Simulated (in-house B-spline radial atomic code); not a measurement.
RPA and G0W0 for Mc IV (Mc3+), [Rn] 5f14 6d10 7s2, as one setting changes: the share of exact exchange in the PBE hybrid start. A dash marks a level of low quasi-particle weight. Computed with a B-spline radial code for spherical atoms: all electrons, scalar-relativistic (spin-free one-electron X2C), finite nucleus, each spin shell either full or empty, empty states to l = 9 with an (l + 1/2)⁻⁴ tail; G0W0 by contour deformation at full frequency.

The configuration is carried over from the isoelectronic series.

Without the two-electron picture change, the correlation of inner shells comes somewhat too large for so heavy an element.

| share of exact exchange in the PBE hybrid start | mean-field level (eV) | G0W0 level (eV) | RPA correlation (Eh) |
| --- | --- | --- | --- |
| 0 | -42.92 | 7s -48.95 | -11.177 |
| 0.1 | -43.43 | 7s -48.91 | -11.112 |
| 0.2 | -43.94 | 7s -48.87 | -11.048 |
| 0.3 | -44.46 | 7s -48.83 | -10.986 |
| 0.4 | -44.97 | 7s -48.78 | -10.925 |
| 0.5 | -45.48 | 7s -48.74 | -10.866 |
| 0.6 | -45.99 | 7s -48.70 | -10.808 |
| 0.7 | -46.50 | 7s -48.66 | -10.75 |
| 0.8 | ? | ? | ? |
| 0.9 | ? | ? | ? |
| 1 | -48.03 | 7s -48.53 | -10.586 |

Question: What belongs in the row for 0.9?

Answer: mean-field level (eV): -47.52; G0W0 level (eV): 7s -48.57; RPA correlation (Eh): -10.639.

Question: What belongs in the row for 0.8?

Answer: mean-field level (eV): -47.01; G0W0 level (eV): 7s -48.61; RPA correlation (Eh): -10.694.

Time and hardware: 11 timed runs behind this took 24 to 28 s of wall time each (median 27 s), on one thread (processor not recorded).
